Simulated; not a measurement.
Start from `C[O][Sc]([NH2])[NH2]` and change one element to get `C[O][Y]([NH2])[NH2]`.

PBE0-D4/def2-TZVP geometries, multiplicity 1. Each molecule was computed in one conformer, which needn't be the lowest.

Elements past krypton have def2 core potentials. Scalar relativity is left out up to krypton.

| property | `C[O][Sc]([NH2])[NH2]` |
| --- | --- |
| LUMO energy (PBE/def2-TZVPP) / eV | -1.99 |
| LUMO energy (ωB97M-V/def2-TZVPP) / eV | 0.25 |
| HOMO energy (PBE0/def2-TZVPP) / eV | -6.70 |
| HOMO–LUMO gap (PBE/def2-TZVPP) / eV | 3.37 |
| HOMO–LUMO gap (B3LYP/def2-TZVPP) / eV | 4.99 |
| size of the dipole moment (PBE/def2-TZVPP) / D | 0.01 |

**Question.** Give the same properties after the change, and the shifts. (Best estimate.)

**Answer.** The program gave:
```csv
property,`C[O][Y]([NH2])[NH2]`,shift
LUMO energy (PBE/def2-TZVPP) / eV,-1.96,0.03
LUMO energy (ωB97M-V/def2-TZVPP) / eV,-0.01,-0.26
HOMO energy (PBE0/def2-TZVPP) / eV,-6.40,0.30
HOMO–LUMO gap (PBE/def2-TZVPP) / eV,3.13,-0.24
HOMO–LUMO gap (B3LYP/def2-TZVPP) / eV,4.62,-0.37
size of the dipole moment (PBE/def2-TZVPP) / D,0.18,0.17
```

With PBE0 the HOMO rises by 0.30 eV and the LUMO falls by 0.10 eV, so the gap narrows by about 0.40 eV. PBE moves the HOMO by 0.27 eV and ωB97M-V by 0.32 eV.

B3LYP here is the variant with VWN-RPA as its local correlation; programs differ in this.

Positive LUMOs are unbound, so they and the gaps depend on the basis.

Wall-clock times of runs on species here (12 atoms): PBE0-D4/def2-TZVPP single point (2 runs), 3.8 to 8.5 s each; B97M-V/def2-TZVPP single point (2 runs), 13 to 22 s each; PBE0-D4/def2-TZVP relaxation (2 runs), 34 s to 3.3 min each; PBE0-D4/def2-TZVP vibrational analysis (2 runs), 3.5 to 7 min each. They ran on 4 threads of AMD EPYC or AMD EPYC 7R43. The hosts were shared, so the times are rough. The program was a development build.
